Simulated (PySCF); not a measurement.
C$_{4}$H$_{10}$O$_{2}$, singlet, at a GFN2-xTB geometry.

Input for PySCF:
```python
from pyscf import gto, scf

mol = gto.Mole()
mol.atom = '''
    C     2.549505    0.543348   -0.246058
    O     1.383459   -0.099980    0.195595
    C     0.239884    0.240458   -0.559727
    C    -0.954994   -0.503424    0.048065
    C    -2.244786   -0.190044   -0.698439
    O    -1.119833   -0.131061    1.396422
    H     2.452410    1.634035   -0.176604
    H     3.355820    0.207713    0.402943
    H     2.780459    0.276816   -1.284664
    H     0.065301    1.326235   -0.512165
    H     0.373895   -0.047238   -1.612696
    H    -0.743054   -1.584209   -0.010468
    H    -2.441885    0.877970   -0.660313
    H    -2.171275   -0.507790   -1.734442
    H    -3.069879   -0.709231   -0.220256
    H    -0.248444   -0.168010    1.809479
'''
mol.basis = 'lanl2dz'
mol.charge = 0
mol.spin = 0
mol.verbose = 4
mol.build()

mf = scf.RHF(mol)
mf = mf.density_fit(auxbasis='def2-universal-jkfit')
mf.kernel()
```

Question: Give the number of basis functions at the level PySCF with DF-HF/LANL2DZ.

Answer: 74

Question: What Mulliken (on the basis functions themselves) charges in atom order does DF-HF/LANL2DZ give?

Answer: C1 -0.30, O2 -0.50, C3 -0.08, C4 0.12, C5 -0.56, O6 -0.63, H7 0.17, H8 0.20, H9 0.17, H10 0.16, H11 0.15, H12 0.16, H13 0.18, H14 0.15, H15 0.20, H16 0.41

Question: What is the computed nuclear repulsion energy (DF-HF/LANL2DZ)?

Answer: 261.3650 Eh

Question: Predict the dipole moment from DF-HF/LANL2DZ.

Answer: 3.42 D

Question: Estimate the total energy that DF-HF/LANL2DZ returns for this input.

Answer: -306.918414 Ha

Question: Estimate the HOMO energy that DF-HF/LANL2DZ returns for this input.

Answer: -11.62 eV
